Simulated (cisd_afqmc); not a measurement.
Input (AFQMC/CISD/def2-SVP; cisd_afqmc is a phaseless AFQMC code with CISD trial states that reads the integrals written by the unnamed code):

Unnamed-code input:
```python
import cisd_afqmc

open("ham.yaml", "w").write("""\
crystal:
  periodic: [false, false, false]
  atoms:
    - {symbol: Hf, position_ang: [-0.00000000, -0.00000000, -0.17333918]}
    - {symbol: O, position_ang: [0.00000000, 0.00000000, 1.56005259]}
basis:
  gaussian:
    orbitals: def2-SVP
magnetization: {spin_polarized: false}
correlation: {method: ccsd, electrons: outside_noble_gas, hamiltonian_folder: ham}
""")
rep = cisd_afqmc.dft("ham.yaml")
e_ccsd = rep["correlation"]["coupled_cluster"]["energy"]["hartree"]
out = cisd_afqmc.run("ham", e_ccsd, trial="CISD", walkers=200, populations=8, threads=8, dt=0.005, steps=40, early=36, settle=10, least=32,
    cut=5e-5, rank_cut=2e-4, target=0.0004, seconds=1500, seed=1, memory=17280, gpu=False)
```

Output:

```
orbitals 41, occupied [5], factors 229 of 450, rank of the doubles 98 of 180
E(HF) = -122.238853
E(CCSD) on the cut factors = -122.518295, shift to the whole factors -0.000001
Energy of the trial state on the determinant = -122.518298
  tau behind 10.8 of longer steps, mean of the populations' last blocks
   2.0  -122.53547
   4.0  -122.53775
   6.0  -122.53262
   8.0  -122.53484
  10.0  -122.53268
  12.0  -122.53393
  14.0  -122.53730
  16.0  -122.53331
  18.0  -122.53352
  20.0  -122.53646
  22.0  -122.53481
  24.0  -122.53740
  26.0  -122.53484
  28.0  -122.53396
  30.0  -122.53807
  32.0  -122.53320
blocks 1393 (5 outliers left out), error by blocks joined: 1: 0.00019, 2: 0.00024, 4: 0.00029, 8: 0.00034, 16: 0.00040
E(AFQMC/CISD) = -122.53486 +/- 0.00040
```
